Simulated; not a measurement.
Values are calculated unless marked as measured or tabulated.
Pr, configuration [Xe] 4f3 6s2.

Code: a radial shooting solver on a logarithmic mesh with Libxc functionals. Model: scalar-relativistic Kohn-Sham, HCTH/407, spin-polarised, spherical densities, finite nucleus; open shells are filled with parallel spins first (spin-orbit coupling, left out, can overturn this in heavy ions); Fermi nuclear charge, rms radius 4.8919 fm.

Energy parts (hartree):
total: -9242.4994
kinetic: 9813.9864
electron-nucleus: -22421.2198
Hartree: 3586.4099
exchange-correlation: -221.6760

Orbitals (lengths in bohr, moments of r in powers of bohr):
| orbital | occ. | eigenvalue (hartree) | <r> |
|---|---|---|---|
| 1s up | 1 | -1536.144 | 0.02411 |
| 1s down | 1 | -1536.144 | 0.02411 |
| 2s up | 1 | -247.4216 | 0.1031 |
| 2s down | 1 | -247.4212 | 0.1031 |
| 2p up | 3 | -221.5209 | 0.09053 |
| 2p down | 3 | -221.5207 | 0.09053 |
| 3s up | 1 | -53.43931 | 0.2723 |
| 3s down | 1 | -53.40818 | 0.2722 |
| 3p up | 3 | -45.22652 | 0.2703 |
| 3p down | 3 | -45.19542 | 0.2702 |
| 3d up | 5 | -33.68636 | 0.2472 |
| 3d down | 5 | -33.66228 | 0.2470 |
| 4s up | 1 | -10.66764 | 0.6222 |
| 4s down | 1 | -10.58211 | 0.6219 |
| 4p up | 3 | -7.98096 | 0.6588 |
| 4p down | 3 | -7.89406 | 0.6583 |
| 4d up | 5 | -4.13354 | 0.7257 |
| 4d down | 5 | -4.04396 | 0.7253 |
| 5s up | 1 | -1.47038 | 1.498 |
| 5s down | 1 | -1.40824 | 1.515 |
| 5p up | 3 | -0.81753 | 1.748 |
| 5p down | 3 | -0.77094 | 1.776 |
| 6s up | 1 | -0.12820 | 4.556 |
| 6s down | 1 | -0.12283 | 4.657 |
| 4f up | 3 | -0.09676 | 1.139 |
| 4f down | 0 | -0.01836 | 1.273 |

The highest occupied level is 4f up at -2.633 eV. The spin density at the nucleus is 2.244 e/bohr^3 (1s 0.011, 2s -0.210, 3s -4.891, 4s -0.254, 5s 6.435, 6s 1.153). Spin moment in Bohr magnetons: 3. For comparison, the ionisation energy in NIST's Atomic Spectra Database is 5.470 eV (semi-empirical). In exact Kohn-Sham theory the highest level is minus the ionisation energy, but local and semilocal functionals leave it too shallow, through self-interaction and a potential that decays too fast; potentials with the right tail come closer. The electron density at the nucleus is 4.33e+05 e/bohr^3 (large components only). Summed over all electrons, <r^2> = 91.61 bohr^2, which gives a Langevin (diamagnetic) susceptibility term of -72.6 x 10^-6 cm^3/mol. The density falls to 0.001 e/bohr^3 at r = 5.36 bohr.

Time and hardware: the run behind this took 0.51 s on one thread (processor not recorded).
